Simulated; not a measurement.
Values are calculated unless marked as measured or tabulated.
Ionisation ladder of radon, from Rn44+ to Rn65+. Each ion is in the ground configuration listed by NIST, and IE = E(next ion) - E(this ion). Level of theory: scalar-relativistic Kohn-Sham, PBE, spin-unpolarised, spherical densities, point nucleus (a radial shooting solver on a logarithmic mesh with Libxc functionals).

species,configuration,E (hartree),"IE, Delta-SCF (eV)",-e(HOMO) (eV),HOMO,<r> HOMO (bohr),"IE, NIST (eV)",kind,error (eV)
Rn44+,[Kr] 4d6,-22287.8860,2312.8,2280.9,4d,0.344,2293,theory,+19.8
Rn45+,[Kr] 4d5,-22202.8923,2379.8,2347.7,4d,0.342,2357,theory,+22.8
Rn46+,[Kr] 4d4,-22115.4354,2447.4,2415.0,4d,0.339,2467,theory,-19.6
Rn47+,[Kr] 4d3,-22025.4950,2515.5,2482.9,4d,0.337,2535,theory,-19.5
Rn48+,[Kr] 4d2,-21933.0514,2584.2,2551.3,4d,0.335,2606,theory,-21.8
Rn49+,[Kr] 4d1,-21838.0853,2653.3,2620.2,4d,0.333,2674,theory,-20.7
Rn50+,[Kr],-21740.5781,3006.8,2974.5,4p,0.335,2944,theory,+62.8
Rn51+,[Ar] 3d10 4s2 4p5,-21630.0789,3075.9,3043.4,4p,0.333,3010,theory,+65.9
Rn52+,[Ar] 3d10 4s2 4p4,-21517.0418,3145.2,3112.6,4p,0.332,3082,theory,+63.2
Rn53+,[Ar] 3d10 4s2 4p3,-21401.4584,3214.6,3181.9,4p,0.330,3149,theory,+65.6
Rn54+,[Ar] 3d10 4s2 4p2,-21283.3224,3284.2,3251.4,4p,0.329,3433,theory,-148.8
Rn55+,[Ar] 3d10 4s2 4p1,-21162.6295,3353.9,3321.0,4p,0.327,3510,theory,-156.1
Rn56+,[Ar] 3d10 4s2,-21039.3765,3721.5,3687.1,4s,0.315,3699,theory,+22.5
Rn57+,[Ar] 3d10 4s1,-20902.6130,3794.5,3759.6,4s,0.314,3777,semi-emp.,+17.5
Rn58+,[Ar] 3d10,-20763.1683,6229.4,6154.4,3d,0.146,6169,theory,+60.4
Rn59+,[Ar] 3d9,-20534.2403,6388.1,6312.3,3d,0.145,6318,theory,+70.1
Rn60+,[Ar] 3d8,-20299.4829,6548.2,6471.7,3d,0.144,6476,theory,+72.2
Rn61+,[Ar] 3d7,-20058.8423,6709.7,6632.5,3d,0.143,6646,theory,+63.7
Rn62+,[Ar] 3d6,-19812.2653,6872.7,6794.7,3d,0.142,6807,theory,+65.7
Rn63+,[Ar] 3d5,-19559.6994,7037.0,6958.4,3d,0.141,6964,theory,+73.0
Rn64+,[Ar] 3d4,-19301.0934,7202.8,7123.5,3d,0.140,7283,theory,-80.2
Rn65+,[Ar] 3d3,-19036.3970,7369.8,7289.9,3d,0.139,7450,theory,-80.2

Reference values: NIST Atomic Spectra Database (exp. = measured, semi-emp. = semi-empirical, theory = theoretical value adopted there). The ionisation energy per charge of the ion left behind rises most, in proportion, at Rn58+ ([Ar] 3d10), from 65.422 to 105.58 eV. Spin polarisation and multiplet splitting are left out, so open shells lie too high by an amount that depends on their filling. Spin-orbit splitting is averaged out at the scalar-relativistic level.

Beside tabulated values, note that spin-unpolarised runs miss the spin-polarisation part of the exchange energy of open shells, and scalar-relativistic runs lack spin-orbit coupling.

Time and hardware: 23 timed runs behind this needed 0.1 to 0.16 s of wall time each (median 0.13 s), on one thread (processor not recorded).
